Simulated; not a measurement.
Values are calculated unless marked as measured or tabulated.
Task: Code: a radial shooting solver on a logarithmic mesh with Libxc functionals. Model: non-relativistic Kohn-Sham, LB94 model potential, spin-polarised, spherical densities, point nucleus; open shells are filled with parallel spins first (spin-orbit coupling, left out, can overturn this in heavy ions). Response by self-consistent Sternheimer equations with the Hartree and adiabatic LDA kernel. For heavy and open-shell atoms this level of theory can miss by tens of per cent. Estimate the static dipole polarisabilities of Ti2+ ([Ar] 3d2) and Cd ([Kr] 4d10 5s2) and the C6 coefficients of the three pairs.

Result: alpha = 4.368 and 39.77 bohr^3; C6 = 13.44 (Ti2+-Ti2+), 58.69 (Ti2+-Cd), 329.2 (Cd-Cd) hartree bohr^6.

Cost: of two timed runs behind this, the shorter took 1.1 s of wall time and the longer 2.4 s, on one thread (processor not recorded).
